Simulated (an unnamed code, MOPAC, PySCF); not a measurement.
C₄H₁₁BiO₂, SMILES `[Bi]([CH2]CCC)([OH])[OH]`, neutral singlet in the gas phase. In the def2 sets core potentials replace the inner electrons of Bi.

Z-matrix (Å, degrees):
```
C
H 1 1.1049
H 1 1.1062 2 105.39
C 1 1.5195 2 109.16 3 -117.99
H 4 1.1030 1 112.39 2 172.75
H 4 1.1046 5 107.14 1 -122.61
C 1 1.5256 2 109.40 3 116.76
H 7 1.1043 1 109.15 2 179.52
H 7 1.1045 8 105.65 1 116.90
C 7 1.5201 8 109.92 9 118.42
H 10 1.1005 7 111.71 8 -58.43
H 10 1.1019 11 107.64 7 122.31
H 10 1.1020 11 107.55 12 115.31
Bi 4 2.2849 5 108.51 6 -113.59
O 14 2.0957 4 93.82 5 79.75
H 15 0.9653 14 110.85 4 21.59
O 14 2.1020 15 100.46 16 -71.24
H 17 0.9656 14 110.98 15 52.28
```
Charge 0, spin multiplicity 1.

All levels are single points at this geometry (PBE0-D3(BJ)/def2-SVP); Pople sets use spherical d functions. Orbital energies aren't observables, and empty levels follow the basis.

B3LYP-D3(BJ)/def2-TZVP in the unnamed code gives gap (eV) = 5.99.

Question: Estimate the gap (eV) from each of these levels: PBE-D3(BJ)/def2-TZVP in the unnamed code; B3LYP/6-31G* (LANL2DZ on Bi) in PySCF; PBE/6-31G* (LANL2DZ on Bi) in PySCF; HF/6-31G* (LANL2DZ on Bi) in PySCF; AM1 in MOPAC; PM3 in MOPAC; PM6 in MOPAC; PM7 in MOPAC.

Answer: 
| level | gap (eV) |
|---|---|
| PBE-D3(BJ)/def2-TZVP in the unnamed code | 4.53 |
| B3LYP/6-31G* (LANL2DZ on Bi) in PySCF | 6.24 |
| PBE/6-31G* (LANL2DZ on Bi) in PySCF | 4.59 |
| HF/6-31G* (LANL2DZ on Bi) in PySCF | 12.23 |
| AM1 in MOPAC | 5.33 |
| PM3 in MOPAC | 8.91 |
| PM6 in MOPAC | 8.96 |
| PM7 in MOPAC | 8.26 |
